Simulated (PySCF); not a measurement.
H$_{9}$Si$_{4}$, charge +1, singlet, at a GFN2-xTB geometry (a state made from the parent by changing its charge). Base run: DF-PBE/pcseg-1 run with PySCF.

Input for PySCF:
```python
from pyscf import gto, scf, dft

mol = gto.Mole()
mol.atom = '''
    Si    2.83461385    1.25195353    0.15657898
    Si    0.53900013    1.02013921   -0.26201316
    Si   -0.49651089   -1.04956433    0.29799464
    Si   -2.78636479   -1.18456901   -0.18558529
    H     3.97886366    0.89278979   -0.69174894
    H     3.52868290    1.70097586    1.37080181
    H     0.06035323    2.22265767    0.45077226
    H     0.53083379    1.40513357   -1.68862991
    H     0.39831523   -1.99542199   -0.39136990
    H    -0.09362012   -1.18085375    1.70887554
    H    -3.46366779   -0.17295302    0.62514616
    H    -2.94569849   -0.87637514   -1.60702807
    H    -3.26439882   -2.52738476    0.12552856
'''
mol.basis = 'pcseg-1'
mol.charge = 1
mol.verbose = 4
mol.build()

mf = dft.RKS(mol)
mf.xc = 'pbe'
mf = mf.density_fit(auxbasis='def2-universal-jkfit')
mf.kernel()
```

Variants of this job, named by their change:

```
change                                       ΔE vs base (µEh)  SCF cycles        outcome
-------------------------------------------  ----------------  ----------  -------------
base                                                      0.0          11      converged
level_shift = 0.3 (with mf.max_cycle = 100)               0.0          25      converged
diis = off (with mf.max_cycle = 100)                        -         100  not converged
conv_tol = 1e-11                                          0.0          12      converged
solver = newton                                           0.0           -      converged
diis_space = 20                                           0.0          11      converged
init_guess = mod_huckel                                   0.0          11      converged
diis_space = 4                                            0.0          12      converged
diis_space = 12                                           0.0          11      converged
init_guess = vsap                                         0.0          12      converged
conv_tol_grad = 1e-3                                      0.0          11      converged
level_shift = 0.5 (with mf.max_cycle = 100)               0.0          42      converged
conv_tol = 1e-7                                           0.0           9      converged
```
